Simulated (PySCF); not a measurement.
Isomers of C8H14N2, mass 138.116 u with the commonest isotopes. Computed with PBE0/pcSseg-1 in PySCF (dipole) on a GFN2-xTB geometry, gas phase. One conformer each, none proved a minimum here; rigid rotors.

Question: Order these by rotational constant A, smallest first.
A. `[CH2:1]=[CH:2][CH2:3][NH:4]/[N:5]=[C:6](/[CH3:7])[CH:8]1[CH2:9][CH2:10]1` with C1–C2–C3–N4 132°, C2–C3–N4–N5 156°, C3–N4–N5–C6 160°, N5–C6–C8–C9 -74°
B. `[CH3:1][c:2]1[cH:3][n:4][n:5]([CH2:6][CH:7]([CH3:8])[CH3:9])[cH:10]1` with N4–N5–C6–C7 94°, N5–C6–C7–C8 -67°
C. `[CH2:1]=[CH:2][C:3]([CH:4]=[CH2:5])=[N:6][NH:7][CH2:8][CH2:9][CH3:10]` with C1–C2–C3–C4 6°, C2–C3–C4–C5 -127°, C3–N6–N7–C8 -166°, N6–N7–C8–C9 93°, N7–C8–C9–C10 -68°
D. `[CH2:1]=[CH:2]/[C:3]([CH3:4])=[N:5]\[N:6]=[CH:7]/[CH:8]([CH3:9])[CH3:10]` with C1–C2–C3–C4 2°, C3–N5–N6–C7 102°, N6–C7–C8–C9 124°

Answer: C (2136 MHz), D (2249 MHz), A (2656 MHz), B (3263 MHz).

Question: Order these by rotational constant C, largest first.
A. `[CH2:1]=[CH:2]/[C:3]([CH3:4])=[N:5]\[N:6]=[CH:7]/[CH:8]([CH3:9])[CH3:10]` with C1–C2–C3–C4 2°, C3–N5–N6–C7 102°, N6–C7–C8–C9 124°
B. `[CH2:1]=[CH:2][C:3]([CH:4]=[CH2:5])=[N:6][NH:7][CH2:8][CH2:9][CH3:10]` with C1–C2–C3–C4 6°, C2–C3–C4–C5 -127°, C3–N6–N7–C8 -166°, N6–N7–C8–C9 93°, N7–C8–C9–C10 -68°
C. `[CH2:1]=[CH:2][CH2:3][NH:4]/[N:5]=[C:6](/[CH3:7])[CH:8]1[CH2:9][CH2:10]1` with C1–C2–C3–N4 132°, C2–C3–N4–N5 156°, C3–N4–N5–C6 160°, N5–C6–C8–C9 -74°

Answer: B (651.0 MHz), A (609.2 MHz), C (515.3 MHz).

Question: Order these by rotational constant B, smallest first.
A. `[CH2:1]=[CH:2]/[C:3]([CH3:4])=[N:5]\[N:6]=[CH:7]/[CH:8]([CH3:9])[CH3:10]` with C1–C2–C3–C4 2°, C3–N5–N6–C7 102°, N6–C7–C8–C9 124°
B. `[CH2:1]=[CH:2][C:3]([CH:4]=[CH2:5])=[N:6][NH:7][CH2:8][CH2:9][CH3:10]` with C1–C2–C3–C4 6°, C2–C3–C4–C5 -127°, C3–N6–N7–C8 -166°, N6–N7–C8–C9 93°, N7–C8–C9–C10 -68°
C. `[CH2:1]=[CH:2][CH2:3][NH:4]/[N:5]=[C:6](/[CH3:7])[CH:8]1[CH2:9][CH2:10]1` with C1–C2–C3–N4 132°, C2–C3–N4–N5 156°, C3–N4–N5–C6 160°, N5–C6–C8–C9 -74°

Answer: C (603.0 MHz), A (690.4 MHz), B (719.4 MHz).

| SMILES | point group | Ia (u·Å²) | Ib (u·Å²) | Ic (u·Å²) | κ | μa (D) | μb (D) | μc (D) |
| --- | --- | --- | --- | --- | --- | --- | --- | --- |
| C=C/C(C)=N\N=C/C(C)C | C1 | 224.70 | 731.99 | 829.59 | -0.90 | 0.37 | 1.64 | 1.15 |
| C=CCN/N=C(/C)C1CC1 | C1 | 190.29 | 838.04 | 980.70 | -0.92 | 0.55 | 1.74 | 0.23 |
| C=CC(C=C)=NNCCC | C1 | 236.56 | 702.46 | 776.37 | -0.91 | 1.45 | 1.85 | 0.27 |
| Cc1cnn(CC(C)C)c1 | C1 | 154.88 | 721.65 | 768.45 | -0.97 | 0.62 | 2.09 | 0.47 |

Run times: 4 timed runs behind this (PBE0/pcSseg-1 NMR shielding; inputs of 24 atoms) took 41 s to 2.6 min of wall time each, on one thread (processor not recorded).
